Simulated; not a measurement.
The numbers below are computed, except where a source is named.
Neutral dubnium inside a hard spherical wall (all orbitals vanish at R), configuration held at [Rn] 5f14 6d3 7s2 and not refilled when levels cross. Code: a radial shooting solver on a logarithmic mesh with Libxc functionals. Model: scalar-relativistic Kohn-Sham, LDA (Slater exchange, VWN5 correlation), spin-polarised, spherical densities, finite nucleus; open shells are filled with parallel spins first (spin-orbit coupling, left out, can overturn this in heavy ions); Fermi nuclear charge, rms radius 5.96 fm (estimated from 0.836 A^(1/3) + 0.57 fm). Eigenvalues in eV for spin up, with the zero of energy where the potential of the charges vanishes at infinity; a dash marks a level that is unbound or too diffuse for the functional's potential to be trusted. A positive occupied level is held by the wall or, in an anion where self-interaction has pushed it up, behind a barrier. The pressure on the wall is -dE/dV.

R (bohr)  E (hartree)  kinetic (hartree)    e(6p)    e(5f)   e(7s)   e(6d)  e(7p, empty)  e(7d, empty)  pressure (GPa)
free      -39429.6503          49606.051  -37.393  -23.485  -7.000  -3.602        -1.462             -               0
12        -39429.6502          49606.052  -37.387  -23.479  -6.995  -3.597        -1.426         1.959        0.000876
7         -39429.6332          49606.186  -36.706  -22.771  -6.462  -3.000        -0.070         7.418           0.974
5         -39429.4570          49607.155  -33.789  -19.661  -3.444  -0.200         5.632        19.969            22.5
3.5       -39428.2316          49612.544  -25.864  -10.758  10.442   9.533        28.613        57.212             400
2         -39406.6641          49698.802   30.591   43.987  155.76  89.570        219.81        294.90           32100
1.5       -39342.1668          49929.565   156.93   131.77  449.76  255.25        564.67        679.42          273000

Run times: 7 timed runs behind this took 0.35 to 0.41 s of wall time each (median 0.38 s), on one thread (processor not recorded).
